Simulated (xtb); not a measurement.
xtb input:

```bash
xtb mol.xyz --gfn 2 --ohess tight --chrg 0 --uhf 0
```
mol.xyz:
```
6

Si     1.05871399    -0.00394221    -0.96499207
Si    -1.07536863    -0.01178971    -0.96933747
H      1.87119504     1.24101466    -0.98562982
H     -1.89153341    -1.27603742    -0.96252721
H      0.40757880     0.02326278     1.94098081
H     -0.36830912    -0.00232060     1.89968449
```

Q: Which total energy does the run end on?

A: -5.33485 Eh (GFN2-xTB). The final structure, a loose complex of singlet HSiSiH with H₂, is a saddle point, not a minimum: the Hessian has one imaginary mode (63i cm⁻¹).
